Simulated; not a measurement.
The numbers below are computed, except where a source is named.
The seaborgium ion Sg2+, configuration [Rn] 5f14 6d3 7p1 (not the ground configuration). Level of theory: scalar-relativistic Kohn-Sham, PBEsol, spin-unpolarised, spherical densities, finite nucleus; Fermi nuclear charge, rms radius 5.97 fm (estimated from 0.836 A^(1/3) + 0.57 fm) (a radial shooting solver on a logarithmic mesh with Libxc functionals).

Normalised radial functions P(r) = r R(r), r in bohr:

r               6d
0.0005565   0.0000
0.0007664   0.0000
0.001055    0.0000
0.001453    0.0000
0.002002    0.0001
0.002757    0.0002
0.003796    0.0006
0.005228    0.0013
0.007142    0.0028
0.009835    0.0063
0.01354     0.0134
0.01865     0.0276
0.02569     0.0532
0.03537     0.0936
0.04871     0.1436
0.06709     0.1771
0.09239     0.1431
0.1272      0.0022
0.1752     -0.1853
0.2413     -0.2269
0.3323      0.0092
0.4576      0.3172
0.6302      0.2933
0.8678     -0.1305
1.186      -0.5902
1.633      -0.7881
2.248      -0.6652
3.096      -0.3886
4.264      -0.1482
5.872      -0.0318
8.087      -0.0031
11.14      -0.0001

6d: eigenvalue -21.707 eV, 3 radial nodes at r = 0.128, 0.329, 0.799 bohr, <r> = 2.03 bohr, 90 % of the charge inside 3.05 bohr.

Cost: the run behind this took 0.19 s on one thread (processor not recorded).
